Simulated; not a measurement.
Species: Hs2+. Configuration: [Rn] 5f14 6d3.5 7s1 7p1.5 (fractional occupations, a model configuration). Calculated with a radial shooting solver on a logarithmic mesh with Libxc functionals: scalar-relativistic Kohn-Sham, PBE, spin-unpolarised, spherical densities, finite nucleus; Fermi nuclear charge, rms radius 5.97 fm (estimated from 0.836 A^(1/3) + 0.57 fm).

Unscreened Slater integrals over Kohn-Sham orbitals (eV).

\begin{tabular}{lr}
integral & value \\ \hline
F0(7p,7p) & 7.6087 \\
F2(7p,7p) & 4.2199 \\
F0(7p,7s) & 8.5183 \\
G1(7p,7s) & 4.5708 \\
F0(7p,6d) & 9.0483 \\
F2(7p,6d) & 3.4686 \\
G1(7p,6d) & 1.7531 \\
G3(7p,6d) & 1.4060 \\
F0(7p,5f) & 9.8376 \\
F2(7p,5f) & 1.5505 \\
G2(7p,5f) & 0.37690 \\
G4(7p,5f) & 0.34238 \\
F0(7s,7s) & 10.151 \\
F0(7s,6d) & 11.312 \\
G2(7s,6d) & 4.0267 \\
F0(7s,5f) & 12.859 \\
G3(7s,5f) & 0.63699 \\
F0(6d,6d) & 13.555 \\
F2(6d,6d) & 7.2700 \\
F4(6d,6d) & 4.8819 \\
F0(6d,5f) & 16.865 \\
F2(6d,5f) & 5.1130 \\
F4(6d,5f) & 2.5724 \\
G1(6d,5f) & 1.9131 \\
G3(6d,5f) & 1.6673 \\
G5(6d,5f) & 1.3295 \\
F0(5f,5f) & 30.794 \\
F2(5f,5f) & 15.620 \\
F4(5f,5f) & 10.367 \\
F6(5f,5f) & 7.6836 \\
\end{tabular}

Derived for the open shells (J is the average intra-shell exchange parameter used in DFT+U). 6d: Racah B = F2/49 - 5 F4/441 = 0.09302 eV, C = 35 F4/441 = 0.3875 eV, C/B = 4.17, F4/F2 = 0.672, J = (F2 + F4)/14 = 0.8680 eV. 7p: J = F2/5 = 0.8440 eV.

The run behind this needed 0.26 s of wall time on one thread (processor not recorded).
